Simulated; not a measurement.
MnCl tetraethynylporphyrin (C₂₈H₁₂ClMnN₄), 46 atoms. Hardware: 4 threads of AMD EPYC 7R13 on a shared host and a share (37 GiB) of an NVIDIA H100 80GB HBM3.

The 6-31G sets use Cartesian d functions. Correlated methods freeze 42 core orbitals; core or outer-core shells of Mn are correlated, in sets that lack core-valence functions. Single mean-field runs in def2-TZVP are fitted with def2-universal-jkfit.

**Question.** How many basis functions does each of these runs have, and roughly what does it cost? BLYP-D4/def2-TZVP, charge 0 triplet, energy, from earlier orbitals; r2SCAN-D4/def2-TZVP, charge -1 quartet at the geometry of the charge 0 quintet, energy, from earlier orbitals; r2SCAN-D4/def2-TZVP, charge 0 triplet, energy, from earlier orbitals; PBE-D4/def2-TZVP, charge 1 sextet at the geometry of the charge 0 quintet, energy, from earlier orbitals; r2SCAN-D4/def2-TZVP, charge 1 sextet at the geometry of the charge 0 quintet, energy, from earlier orbitals; MP2/def2-SVP, charge 0 triplet, energy, from earlier orbitals; PBE-D4/def2-TZVP, charge 0 quintet, energy, from earlier orbitals; PBE-D4/def2-TZVP, charge 0 triplet, energy, from earlier orbitals; PBE0-D4/def2-TZVP, charge 1 sextet at the geometry of the charge 0 quintet, energy; HF/6-31G, charge 0 quintet, energy; BLYP-D4/def2-TZVP, charge 0 quintet, energy, from earlier orbitals; B3LYP-D4/def2-TZVP, charge 0 quintet, energy, from earlier orbitals.

**Answer.** Other jobs shared the machine, so times can vary by a factor of up to 3. A dash marks memory too small to be measured apart from the calling script's.

```
                                                                                                          run  functions  fitting or Cholesky vectors  wall time  peak host memory (GiB)
                                            PBE-D4/def2-TZVP, charge 0 quintet, energy, from earlier orbitals       1146                         3016       15 s                       –
                                                                           HF/6-31G, charge 0 quintet, energy        354                         4885       16 s                       –
                                           BLYP-D4/def2-TZVP, charge 0 quintet, energy, from earlier orbitals       1146                         3016       19 s                       –
     PBE-D4/def2-TZVP, charge 1 sextet at the geometry of the charge 0 quintet, energy, from earlier orbitals       1146                         3016       20 s                     1.9
                                          B3LYP-D4/def2-TZVP, charge 0 quintet, energy, from earlier orbitals       1146                         3016       22 s                       –
  r2SCAN-D4/def2-TZVP, charge 1 sextet at the geometry of the charge 0 quintet, energy, from earlier orbitals       1146                         3016       24 s                     1.8
                                                MP2/def2-SVP, charge 0 triplet, energy, from earlier orbitals        557                         5811       27 s                       –
                                            PBE-D4/def2-TZVP, charge 0 triplet, energy, from earlier orbitals       1146                         3016       28 s                       2
r2SCAN-D4/def2-TZVP, charge -1 quartet at the geometry of the charge 0 quintet, energy, from earlier orbitals       1146                         3016       29 s                     2.2
                                           BLYP-D4/def2-TZVP, charge 0 triplet, energy, from earlier orbitals       1146                         3016       30 s                       2
                           PBE0-D4/def2-TZVP, charge 1 sextet at the geometry of the charge 0 quintet, energy       1146                         3016       35 s                       –
                                         r2SCAN-D4/def2-TZVP, charge 0 triplet, energy, from earlier orbitals       1146                         3016       50 s                     2.3
```
